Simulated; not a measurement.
All-electron atom: Fm2+ in [Hg] 5f12 6p5 6d1 (not the ground configuration). Calculated with a radial shooting solver on a logarithmic mesh with Libxc functionals: scalar-relativistic Kohn-Sham, RPBE, spin-polarised, spherical densities, finite nucleus; open shells are filled with parallel spins first (spin-orbit coupling, left out, can overturn this in heavy ions); Fermi nuclear charge, rms radius 5.89 fm (estimated from 0.836 A^(1/3) + 0.57 fm).

X-ray form factor f0, the Fourier transform of the density (f0(0) = 98):

sin(theta)/lambda (1/angstrom),f0 (electrons)
0.05,96.991
0.1,94.201
0.15,90.185
0.2,85.527
0.25,80.687
0.3,75.967
0.4,67.476
0.5,60.443
0.6,54.652
0.8,45.710
1,39.140
1.25,32.917
1.5,27.899
2,20.250

Run time: the calculation behind this took 0.36 s on one thread of Arm Neoverse V2. The host was shared with other jobs.
